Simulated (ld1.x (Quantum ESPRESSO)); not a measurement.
W: RRKJ pseudisation with PBE, scalar-relativistic reference atom.

tungsten, norm-conserving RRKJ (Kleinman–Bylander form), made with ld1.x (Quantum ESPRESSO) 7.5 (PBE, scalar-relativistic). Core [Xe] 4f14, reference 5d4 6s1 6p0 (charge +1). Waves: 6s (bound): rc 2.10 bohr; 6p (bound, empty): rc 3.15 bohr; 5d (bound): rc 1.65 bohr. Local part: the d channel. Core correction: a·sin(br)/r model core inside 1.60 bohr.

(1) Does the generator finish with these settings?

Results:

(1) No. ld1.x (Quantum ESPRESSO) 7.5 stopped with "compute_chi: n is too large": the Bessel-function wave could not be built (negative determinant in compute_phi), and the routine for χ then failed on it.

Time and hardware: the calculation behind this lasted 0.73 s of wall time on one thread (processor not recorded).
